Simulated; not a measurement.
Harmonic frequencies (cm⁻¹) at PBE0-D4/def2-TZVP from the program: 25, 150, 155, 419, 547, 573, 597, 628, 744, 1205, 1554, 1654, 1655, 3482, 3489, 3572, 3588, 3593.

Each molecule was computed in one conformer, which needn't be the lowest.

Task: Which molecule is it?
A. `[OH][Cu-][OH2+]`
B. `CC#[N+][Cu-][SH]`
C. `CC#[N+][Cu-][OH]`
D. `[NH2][Cu-][NH3+]`

Result: D.

Wall times of runs on species here: PBE0-D4/def2-TZVP vibrational analysis (4 runs), 63 s to 1.7 min each. They ran on 2 to 4 threads of various AMD EPYC and Arm Neoverse processors (where recorded). Some shared hosts; development build.
